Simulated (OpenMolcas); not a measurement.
Exact exchange and the dipole moment of C2H7AlO

C2H7AlO: 11 atoms, total charge 0, spin state singlet. As SMILES, `[CH3][Al]([CH3])[OH]`. The shape is that of a PBE0-D4/def2-TZVP optimisation.

The dipole moment y, in D, basis cc-pVDZ; a is the functional's share of exact exchange. Programs: OpenMolcas 26.06.

```
functional     program     a  y (D)
      TPSS  OpenMolcas     0   1.24
    revPBE  OpenMolcas     0   1.23
     B3LYP  OpenMolcas   0.2      ?
      PBE0  OpenMolcas  0.25   1.34
     BHLYP  OpenMolcas   0.5   1.41
```

Task: Fit y = c + s·a to the known rows and predict B3LYP.

Result: 
1. Means of the 4 rows: a = 0.1875, y = 1.305.
2. Σ(Δa)² = 0.17188, Σ(Δa·Δy) = 0.06125, so the slope is 0.06125/0.17188 = 0.35635.
3. Intercept: 1.305 − (0.35635) × 0.1875 = 1.238. The largest residual of the fit is 0.013.
4. B3LYP: 1.238 + (0.35635) × 0.2 = 1.31 D.

The run gave 1.31 D, so the prediction is off by 0.00 D: they agree to the digits shown. More exact exchange makes the molecule more polar here.

Cost: 5 timed runs behind this (inputs of 11 atoms) took 59 to 78 s of wall time each (median 60 s), on one thread of AMD EPYC 7R43 (Zen 3). Launch command of the longest: `pymolcas test.inp > test.log`. The hosts were shared, so the times are rough.
